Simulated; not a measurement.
Reactions of CH4GeOS, SMILES `C[S][Ge][OH]`.

Program: an electronic-structure code. Geometries: PBE0-D4/def2-TZVP. ΔE: electronic, gas phase. CCSD(T)/CBS is the MP2 limit (def2-TZVPP, def2-QZVPP) plus CCSD(T) − MP2 in def2-TZVPP, frozen cores. This one scheme is used for every species, atoms too. DFT in def2-TZVPP. Open shells (•) are unrestricted, without spin–orbit coupling. Spin–orbit coupling would lower the free atoms: a little for C, O, S; clearly for Ge. For Br, Ge outer-core shells are correlated without core-valence functions, so the limit isn't a true one: a few kJ/mol of doubt a bond, and 10 to 20 or more in all where bonds break to atoms. Scalar relativity is left out up to krypton. One conformer a species, not always the lowest.

```
                                                                   reaction  CCSD(T)/CBS(def2) (eV)
                              `C[S][Ge][OH]` + H₂O → `[OH][Ge][OH]` + CH₃SH                    0.16
                                    `C[S][Ge][OH]` + H₂ → `C[S][GeH]` + H₂O                    0.59
                                `C[S][Ge][OH]` + HCl → `C[S][Ge][Cl]` + H₂O                       ?
                                 `C[S][Ge][OH]` → C• + Ge• + 4 H• + O• + S•                   29.19
                                  `C[S][Ge][OH]` + H₂ → `[OH][GeH]` + CH₃SH                       ?
                         `C[S][Ge][OH]` + `CNC` → `C[N](C)[Ge][OH]` + CH₃SH                    0.28
                              `C[S][Ge][OH]` + CH₃OH → `C[O][Ge][S]C` + H₂O                   -0.02
         `C[S][Ge][OH]` + `F[Si]1(Cl)BN1` → `C[S][Ge][F]` + `O[Si]1(Cl)BN1`                    0.09
                   `C[S][Ge][OH]` + `O[SiH3]` → `[OH][Ge][O][SiH3]` + CH₃SH                   -0.10
`C[S][Ge][OH]` + `[OH][Al]([F])[Br]` → `C[O][Al]([F])[Br]` + `[OH][Ge][SH]`                       ?
```

Question: Fill in the missing values. (An estimate is asked.)

Answer: The calculation gave: `C[S][Ge][OH]` + HCl → `C[S][Ge][Cl]` + H₂O: -0.44 eV; `C[S][Ge][OH]` + H₂ → `[OH][GeH]` + CH₃SH: +1.04 eV; `C[S][Ge][OH]` + `[OH][Al]([F])[Br]` → `C[O][Al]([F])[Br]` + `[OH][Ge][SH]`: +0.50 eV.

Largest T1 diagnostic: 0.016, for `[OH][GeH]`.

Wall-clock times of runs on species here (2 to 12 atoms): PBE0-D4/def2-TZVPP single point (21 runs), 0.05 to 7.5 s each on 2 to 4 threads; MP2/def2-QZVPP single point (13 runs), 4.3 to 28 s each on 2 to 4 threads; PBE0-D4/def2-TZVP relaxation (21 runs), 0.15 to 56 s each on 2 to 4 threads, plus one NVIDIA H100 GPU for one of the runs; PBE0-D4/def2-TZVP vibrational analysis (20 runs), 0.15 s to 3 min each on 2 to 4 threads. They ran on various AMD EPYC, Arm Neoverse and Intel Xeon processors (where recorded). Some hosts and some GPUs were shared with other jobs. The program was a development build.
